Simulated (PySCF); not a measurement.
**Quadrupolar nuclei of `C=C[Si@H]([SiH3])O[SiH2]O[SiH3]` in NMR**

Species: C2H12O2Si4.
SMILES with atom numbers: `[CH2:1]=[CH:2][Si@H:3]([SiH3:4])[O:5][SiH2:6][O:7][SiH3:8]` (hydrogens: H9, H10 on C1; H11 on C2; H12 on Si3; H13, H14, H15 on Si4; H16, H17 on Si6; H18, H19, H20 on Si8)

Structure used (GFN2-xTB), in Å, numbered top down from 1:
```xyz
20
C2H12O2Si4 angstrom
C     -3.4643    1.4400   -0.3849
C     -2.2111    1.6957   -0.0440
Si    -0.7483    0.5906   -0.4988
Si    -1.2080   -1.6628   -0.3334
O      0.4017    1.0121    0.5847
Si     1.8915    0.9097    1.1879
O      2.7386   -0.2259    0.4089
Si     3.0699   -1.2868   -0.7646
H     -3.7229    0.5599   -0.9530
H     -4.2887    2.0855   -0.1212
H     -2.0078    2.5909    0.5334
H     -0.2371    1.0344   -1.8118
H     -1.9693   -2.1219   -1.5051
H     -0.0283   -2.5336   -0.2566
H     -2.0433   -2.0106    0.8270
H      1.7617    0.4592    2.5645
H      2.5513    2.1836    0.9437
H      2.8825   -2.6140   -0.1803
H      2.1638   -1.0674   -1.8944
H      4.4629   -1.0280   -1.1244
```

Computed at PBE0/pcSseg-1 (PySCF, non-relativistic):

```csv
atom,environment,nucleus,spin I,Q (b),CQ = χzz (MHz),η
O5,siloxane oxygen,17O,5/2,-0.0256,-6.317,0.253
O7,siloxane oxygen,17O,5/2,-0.0256,-6.478,0.210
```

Problem. PQ = |CQ|√(1 + η²/3), νQ = 3|CQ|/[2I(2I − 1)], ν0 = |g|·7.62259 MHz/T·B with g(17O) = −0.75752: values at 18.8 T?

Solution. 
```
atom  PQ (MHz)  νQ (MHz)  ν0 (MHz)  νQ/ν0
  O5     6.384     0.948    108.56  0.009
  O7     6.526     0.972    108.56  0.009
```

For O5: PQ = 6.317 × 1.0107, νQ = 6.317 × 0.1500, ν0 = 5.7742 MHz/T × 18.8 T.

Problem. For half-integer spins with νQ below a tenth of ν0, find the second-order shift of the centre of gravity of the central transition at 18.8, 23.5 and 28.2 T.

Solution. δ = −(3/40)(PQ/ν0)² [I(I + 1) − 3/4]/[I²(2I − 1)²], in ppm:

```csv
site,18.8 T,23.5 T,28.2 T
17O at O5,-20.8,-13.3,-9.22
17O at O7,-21.7,-13.9,-9.64
```

Problem. Take a correlation time of 3 ps, isotropic tumbling and extreme narrowing. What quadrupolar relaxation rates and linewidths follow?

Solution. 1/T1 = 1/T2 = (3π²/10)(2I + 3)/[I²(2I − 1)] × PQ² × τc; the width is 1/(πT2).

```tsv
site	spin factor (2I + 3)/[I²(2I − 1)]	1/T1 (s⁻¹)	T1 (ms)	linewidth (Hz)
17O at O5	0.320	116	8.63	36.9
17O at O7	0.320	121	8.26	38.5
```

The couplings are those of the rigid, isolated species; surroundings and motion change them. GFN2-xTB bond lengths can be off by several hundredths of an ångström, more for odd bonds, and the gradients follow them. These gradients aren't converged with respect to the basis.

The run behind these numbers computed NMR shieldings as well. The run took 44 s on one thread of an Arm Neoverse V2 (shared host), and the process peaked at 1.1 GiB of memory.

One conformer stands for the species.
